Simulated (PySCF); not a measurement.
Isomers of C5H11NOSi, mass 129.061 u with the commonest isotopes. The calculation used PBE0/pcSseg-1 in PySCF (dipole) on a GFN2-xTB geometry, gas phase. One conformer each, none proved a minimum here; rigid rotors.

Question: Order these by rotational constant A, largest first.
A. `[CH3:1][CH2:2][NH:3][Si@@H:4]1[CH:5]=[CH:6][CH2:7][O:8]1` with C1–C2–N3–Si4 82°, C2–N3–Si4–C5 -85°
B. `[N:1]#[C:2][CH2:3][CH2:4][CH2:5][CH2:6][SiH2:7][OH:8]` with C2–C3–C4–C5 179°, C3–C4–C5–C6 -178°, C4–C5–C6–Si7 180°, C5–C6–Si7–O8 59°, C6–Si7–O8–H 59°
C. `[CH2:1]=[N:2][SiH2:3][C@@H:4]([CH3:5])[CH2:6][CH:7]=[O:8]` with C1–N2–Si3–C4 123°, N2–Si3–C4–C5 -62°, Si3–C4–C6–C7 71°, C4–C6–C7–O8 1°
D. `[SiH3:1][NH:2][CH2:3][CH2:4][C:5]1=[CH:6][CH2:7][O:8]1` with Si1–N2–C3–C4 81°, N2–C3–C4–C5 180°, C3–C4–C5–C6 106°

Answer: B (6791 MHz), D (6004 MHz), A (3985 MHz), C (2469 MHz).

Question: Order these by out-of-plane moment Σ m c² = (Ia + Ib − Ic)/2, smallest first.
A. `[SiH3:1][NH:2][CH2:3][CH2:4][C:5]1=[CH:6][CH2:7][O:8]1` with Si1–N2–C3–C4 81°, N2–C3–C4–C5 180°, C3–C4–C5–C6 106°
B. `[N:1]#[C:2][CH2:3][CH2:4][CH2:5][CH2:6][SiH2:7][OH:8]` with C2–C3–C4–C5 179°, C3–C4–C5–C6 -178°, C4–C5–C6–Si7 180°, C5–C6–Si7–O8 59°, C6–Si7–O8–H 59°
C. `[CH3:1][CH2:2][NH:3][Si@@H:4]1[CH:5]=[CH:6][CH2:7][O:8]1` with C1–C2–N3–Si4 82°, C2–N3–Si4–C5 -85°
D. `[CH2:1]=[N:2][SiH2:3][C@@H:4]([CH3:5])[CH2:6][CH:7]=[O:8]` with C1–N2–Si3–C4 123°, N2–Si3–C4–C5 -62°, Si3–C4–C6–C7 71°, C4–C6–C7–O8 1°

Answer: B (20.23 u·Å²), A (21.68 u·Å²), C (25.60 u·Å²), D (67.65 u·Å²).

Question: Order these by radius of gyration √(Σ m r²/M), smallest first.
A. `[N:1]#[C:2][CH2:3][CH2:4][CH2:5][CH2:6][SiH2:7][OH:8]` with C2–C3–C4–C5 179°, C3–C4–C5–C6 -178°, C4–C5–C6–Si7 180°, C5–C6–Si7–O8 59°, C6–Si7–O8–H 59°
B. `[CH2:1]=[N:2][SiH2:3][C@@H:4]([CH3:5])[CH2:6][CH:7]=[O:8]` with C1–N2–Si3–C4 123°, N2–Si3–C4–C5 -62°, Si3–C4–C6–C7 71°, C4–C6–C7–O8 1°
C. `[SiH3:1][NH:2][CH2:3][CH2:4][C:5]1=[CH:6][CH2:7][O:8]1` with Si1–N2–C3–C4 81°, N2–C3–C4–C5 180°, C3–C4–C5–C6 106°

Answer: B (2.154 Å), C (2.590 Å), A (2.951 Å).

| SMILES | point group | Ia (u·Å²) | Ib (u·Å²) | Ic (u·Å²) | κ | μa (D) | μb (D) | μc (D) |
| --- | --- | --- | --- | --- | --- | --- | --- | --- |
| [SiH3]NCCC1=CCO1 | C1 | 84.18 | 803.27 | 844.08 | -0.99 | 0.41 | 0.66 | 0.40 |
| N#CCCCC[SiH2]O | C1 | 74.42 | 1069.92 | 1103.89 | -1.00 | 3.41 | 0.46 | 0.49 |
| C=N[SiH2][C@@H](C)CC=O | C1 | 204.72 | 461.90 | 531.31 | -0.81 | 1.99 | 1.84 | 1.42 |
| CCN[Si@@H]1C=CCO1 | C1 | 126.81 | 495.75 | 571.37 | -0.91 | 0.32 | 1.59 | 0.83 |

Cost: 4 timed runs behind this (PBE0/pcSseg-1 NMR shielding; inputs of 19 atoms) needed 34 to 73 s of wall time each, on one thread of various Arm Neoverse processors. The hosts were shared with other jobs.
